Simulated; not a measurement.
Mulliken charges of CH$_{5}$FS$_{2}$Si, SMILES `C[SiH](F)SS` from ωB97M-V/def2-TZVPP (PBE0-D4/def2-TZVP geometry).

```csv
atom,x (Å),y (Å),z (Å),charge (e)
C1,-0.829,-0.496,1.057,-0.436
Si2,0.535,-0.743,-0.163,0.561
F3,1.887,-0.158,0.464,-0.312
S4,0.172,0.196,-2.047,-0.157
S5,-0.202,2.117,-1.382,-0.131
H6,-0.560,-0.948,2.016,0.128
H7,-1.020,0.567,1.214,0.126
H8,-1.746,-0.966,0.696,0.128
H9,0.773,-2.166,-0.509,-0.045
H10,1.073,2.546,-1.344,0.139
```

By hand: the dipole of these point charges (1 e Å = 4.8032 D).

Σ q r = (-0.237, -0.182, 0.142) e Å, of length 0.331 e Å = 1.59 D.

How does the dipole of the full density compare? (Best estimate.)

The calculation gave: (-0.152, -0.045, 0.191) e Å, 1.19 D; the point charges give 1.34 times that, at 30° from its direction.

Point charges leave out the atoms' own dipoles, such as those of lone pairs, and Mulliken's split depends on the basis, so the two needn't agree.

Wall-clock times of runs on this molecule (10 atoms): PBE0-D4/def2-TZVPP single point, 3.2 s; PBE0-D4/def2-TZVP vibrational analysis, 2.1 min. They ran on 4 threads of AMD EPYC 7B13. The hosts were shared, so the times are rough. The program was a development build.
